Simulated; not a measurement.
Reactions of `CC([SiH3])CO`.

Isolated molecules relaxed with PBE0-D4/def2-TZVP; ΔE leaves out vibrations. CCSD(T)/CBS adds triple-zeta CCSD(T) − MP2 to the extrapolated MP2 energy (def2 sets, frozen cores). This one scheme is used for every species. For Mg outer-core shells are correlated without core-valence functions, which leaves a few kJ/mol of doubt a bond. Each species was taken in one conformer, which may not be the lowest.

| reaction | CCSD(T)/CBS(def2) (kcal/mol) |
| --- | --- |
| `CC([SiH3])CO` → `CO[SiH](C)C` | ? |
| `CC([SiH3])CO` + H₂ → `CC[SiH3]` + CH₃OH | ? |
| `CC([SiH3])CO` + `NB(F)F` → `FB(F)N[SiH3]` + `CCCO` | -13.0 |
| `CC([SiH3])CO` + `FCCCl` → `FCC([SiH3])Cl` + `CCCO` | ? |
| `CC([SiH3])CO` + `CNC` → `CN(C)[SiH3]` + `CCCO` | -13.0 |
| `CC([SiH3])CO` → `CC(C)O[SiH3]` | -27.3 |
| `CC([SiH3])CO` + `[OH][Mg][Cl]` → `[SiH3][O][Mg][Cl]` + `CCCO` | -31.6 |
| `CC([SiH3])CO` → `CCCO` + `[SiH2]` | 53.8 |
| `CC([SiH3])CO` + H–F → `OCC(F)[SiH3]` + CH₄ | 10.7 |
| `CC([SiH3])CO` + `C[O][Al]([OH])[F]` → `C[O][Al]([F])[O][SiH3]` + `CCCO` | -28.1 |

(1) Fill in the missing values. (An estimate is asked.)

Largest T1 diagnostic: 0.014, for `[SiH2]`.

Answers

(1) The calculation gave: `CC([SiH3])CO` → `CO[SiH](C)C`: -43.6 kcal/mol; `CC([SiH3])CO` + H₂ → `CC[SiH3]` + CH₃OH: -11.4 kcal/mol; `CC([SiH3])CO` + `FCCCl` → `FCC([SiH3])Cl` + `CCCO`: +0.4 kcal/mol.

Wall-clock times of runs on species here (2 to 15 atoms): PBE0-D4/def2-TZVP relaxation (21 runs), 0.15 to 59 s each on 2 to 4 threads, plus one NVIDIA H100 GPU for one of the runs; PBE0-D4/def2-TZVP vibrational analysis (16 runs), 0.15 s to 4.1 min each on 2 to 4 threads. They ran on various AMD EPYC, Arm Neoverse and Intel Xeon processors (where recorded). Some hosts and some GPUs were shared, so the times are rough. The program was a development build.
